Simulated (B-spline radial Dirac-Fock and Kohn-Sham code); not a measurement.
# Photoemission from Cm at 12000 eV, detector at θ = 60°, φ = 180°

System: neutral curium, configuration 1s2 2s2 2p6 3s2 3p6 3d10 4s2 4p6 4d10 4f14 5s2 5p6 5d10 5f7 6s2 6p6 6d1 7s2. Method: Dirac-Hartree-Slater photoionisation with a Latter tail; cross sections with all multipoles, angular parameters from the dipole term and its interference with E2. Computed with a B-spline atomic structure program. Thresholds are tabulated edges, those marked * orbital energies of the model. For linearly polarised light dσ/dΩ = σ/(4π) [1 + β P₂(cos θ) + (δ + γ cos²θ) sin θ cos φ], with θ from the polarisation vector and φ the angle between the beam and the projection of the electron momentum on the plane normal to the polarisation. The dipole factor is 1 + βP₂ and the non-dipole term is the rest of the bracket. Open shells are filled statistically over j.

Input of the calculation (task.json; shells as n, l, electrons):

```json
{"items": [{
  "Z": 96,
  "q": 0,
  "cfg": [[1, 0, 2], [2, 0, 2], [2, 1, 6], [3, 0, 2], [3, 1, 6], [3, 2, 10], [4, 0, 2], [4, 1, 6], [4, 2, 10], [4, 3, 14], [5, 0, 2], [5, 1, 6], [5, 2, 10], [5, 3, 7], [6, 0, 2], [6, 1, 6], [6, 2, 1], [7, 0, 2]],
  "A": 247,
  "rrms": 5.8153,
  "do": "xps",
  "hv": [64.2, 66.0, 100, 116.0, 125.0, 167.0, 182.0, 400, 527.0, 748.0, 822.0, 1000, 1253.6, 1430.0, 1530.0, 1860.0, 2290.0, 3960.0, 5200.0, 5414.7, 5520.0, 6000, 6370.0, 7980.0, 8660.0, 10400.0, 12000, 13300.0, 15000],
  "edges": {"K": 128241.0, "L1": 24526.0, "L2": 23651.0, "L3": 18970.0, "M1": 6337.0, "M2": 5937.0, "M3": 4838.0, "M4": 4224.0, "M5": 4009.0, "N1": 1684.0, "N2": 1498.0, "N3": 1207.0, "N4": 916.0, "N5": 862.0, "N6": 484.0, "N7": 470.0, "O1": 383.0, "O2": 313.0, "O3": 229.0, "O4": 124.0, "O5": 110.0}
}]}
```

Launch: `python xray2_run.py task.json out`

```
subshell  threshold (eV)   σ (kb)     β      γ       δ  dipole factor  non-dipole term  dσ/dΩ (kb/sr)
      3s          6337.0     4.04  1.77   0.33  -0.009          0.778           -0.065          0.229
   3p1/2          5937.0     5.95  1.58   0.04  -0.004          0.803           -0.006          0.378
   3p3/2          4838.0     10.9  1.68   0.09   0.037          0.790           -0.052          0.640
   3d3/2          4224.0     7.64  1.34   1.06   0.164          0.832           -0.370          0.281
   3d5/2          4009.0     9.52  1.22   1.19   0.170          0.848           -0.404          0.336
      4s          1684.0     1.26  1.80  -0.07  -0.010          0.775           +0.025         0.0799
   4p1/2          1498.0     1.64  1.66   0.23  -0.008          0.793           -0.043         0.0977
   4p3/2          1207.0     2.82  1.77   0.35   0.034          0.779           -0.106          0.151
   4d3/2           916.0     1.74  1.39   1.32   0.135          0.826           -0.404         0.0584
   4d5/2           862.0     2.16  1.20   1.38   0.155          0.850           -0.433         0.0716
   4f5/2           484.0    0.295  0.82   1.77   0.416          0.898           -0.743        0.00363
   4f7/2           470.0    0.349  0.77   1.75   0.435          0.904           -0.756        0.00410
      5s           383.0    0.348  1.81  -0.13  -0.010          0.774           +0.036         0.0225
   5p1/2           313.0    0.419  1.67   0.29  -0.009          0.792           -0.055         0.0246
   5p3/2           229.0    0.699  1.78   0.42   0.033          0.777           -0.119         0.0366
   5d3/2           124.0    0.360  1.39   1.38   0.129          0.826           -0.410         0.0119
   5d5/2           110.0    0.441  1.19   1.41   0.153          0.851           -0.438         0.0145
   5f5/2          12.74*   0.0180  0.81   1.77   0.411          0.899           -0.738       0.000231
   5f7/2          11.16*   0.0208  0.76   1.75   0.430          0.905           -0.751       0.000254
      6s          60.11*   0.0729  1.81  -0.14  -0.010          0.774           +0.038        0.00471
   6p1/2          39.05*   0.0746  1.67   0.31  -0.009          0.791           -0.058        0.00435
   6p3/2          26.36*    0.111  1.79   0.44   0.032          0.777           -0.122        0.00577
   6d3/2           4.19*  0.00233  1.39   1.38   0.128          0.826           -0.411       7.69e-05
   6d5/2           3.50*  0.00247  1.19   1.42   0.152          0.851           -0.439       8.12e-05
      7s           5.92*  0.00686  1.81  -0.14  -0.010          0.774           +0.038       0.000443
```
